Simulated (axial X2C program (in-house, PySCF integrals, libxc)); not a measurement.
Spin–orbit effects down a group: molecules with At (ions), HF

Computed with an axial X2C code built on PySCF integrals, spin-free (one-electron X2C) or two-component (2c: spin–orbit coupling with atomic mean-field Coulomb and Gaunt terms, which also bring small scalar terms), in Dyall basis sets with cores contracted in-house; open shells are unrestricted.

Basis sets: At dyall-cv3z, K dyall-cv3z, Li dyall-cv3z, Na dyall-cv3z.

```csv
molecule,spin-free state,Re (Å),ωe (cm⁻¹),De (eV),2c state,Re 2c (Å),ωe 2c (cm⁻¹),De 2c (eV)
LiAt⁺,"M_S = 1/2, Λ = 1",2.832,278.4,0.59,Ω = 3/2,2.856,272.6,0.64
NaAt⁺,"M_S = 1/2, Λ = 1",3.233,123.8,0.33,Ω = 3/2,3.252,122.5,0.37
KAt⁺,"M_S = 1/2, Λ = 1",3.778,69.8,0.14,Ω = 3/2,3.800,69.3,0.17
```

Work out the shifts from the spin-free to the two-component result.



```json
{"molecule": "LiAt⁺", "2c state": "Ω = 3/2", "ΔRe (Å)": "0.024", "Δωe (cm⁻¹)": "-5.8", "ΔDe (eV)": "0.05"}
{"molecule": "NaAt⁺", "2c state": "Ω = 3/2", "ΔRe (Å)": "0.019", "Δωe (cm⁻¹)": "-1.3", "ΔDe (eV)": "0.04"}
{"molecule": "KAt⁺", "2c state": "Ω = 3/2", "ΔRe (Å)": "0.022", "Δωe (cm⁻¹)": "-0.5", "ΔDe (eV)": "0.03"}
```

Shifts of one unit in the last digit are rounding.

Fragments in 2c: At + Li+, At + Na+, At + K+. Each entry is the lowest single determinant of a limited PBE0 search at one distance. De goes to single-determinant-based atoms at the same level (for ions the charge split of lowest energy) and is withheld (n/a) where an atom does not fit its ground term or J level. Main or longest-lived isotopes. One determinant is a doubtful description, or other states lie close, for KAt⁺; these need not be ground states, and all values refer to the states named. Where the atoms have a lower orbital projection than the molecule, De at mean-field level may be about a tenth of an eV too small.

Cost: 6 timed runs behind this (inputs of 2 atoms) took 3.5 to 11 s of wall time each (median 6.2 s), on one thread of Arm Neoverse V1. The hosts were shared with other jobs.
